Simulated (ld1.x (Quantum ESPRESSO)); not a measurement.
aluminium (Al) ultrasoft: all-electron and pseudo phase curves

aluminium, ultrasoft, made with ld1.x (Quantum ESPRESSO) 7.5 (PBE, scalar-relativistic). Core [Ne], reference 3s2 3p1. Waves: 3s (bound): rcut 1.75, rcutus 2.15 bohr; 3s channel at 1.4 Ry: rcut 1.75, rcutus 2.15 bohr; 3p (bound): rcut 1.80, rcutus 2.40 bohr; 3p channel at 0.2 Ry: rcut 1.80, rcutus 2.40 bohr. Local part: all-electron potential smoothed inside 2.00 bohr (lloc = -1). Core correction: none. Augmentation charge: PSQ, inside the norm-conserving radii.

The phase is arctan(r·u′/u) with u = r·R(r), unwrapped; energies in Ry, scanned from -3 to 5 Ry. A pole is an energy at which the radial function vanishes at the test radius. The pseudo phase is shifted by a multiple of π to meet the all-electron one at the reference energy, and phase errors are pseudo minus all-electron; the curves can meet again beyond the range given. Levels narrower than the energy grid can be missing from the lists of poles.

For each channel, where are the poles, and over which energies does the pseudopotential scatter like the atom?

| channel | radius (bohr) | reference energy (Ry) | poles, all-electron | poles, pseudo | unbroken range about the reference energy with phases within 0.05 rad | phase error 1 Ry above the reference energy (rad) |
| --- | --- | --- | --- | --- | --- | --- |
| s | 2.60 | -0.57 | 0.78 | 0.78 | below 3.7 | -0.000 |
| p | 2.60 | -0.20 | 1.57 | 1.57 | below 3.7 | -0.000 |

Phases in the s channel:

```tsv
E (Ry)	all-electron	pseudo
-3.00	1.296	1.296
-2.52	1.253	1.253
-2.04	1.184	1.184
-1.56	1.049	1.048
-1.08	0.672	0.672
-0.60	-0.534	-0.534
-0.12	-1.260	-1.260
0.36	-1.477	-1.477
0.84	-1.582	-1.582
1.32	-1.655	-1.655
1.80	-1.720	-1.720
2.28	-1.795	-1.795
2.76	-1.904	-1.906
3.24	-2.116	-2.126
3.72	-2.691	-2.753
4.20	-3.769	-3.859
4.68	-4.263	-4.314
```

Cost: the run behind this needed 2.7 s (wall time) on one thread (processor not recorded).
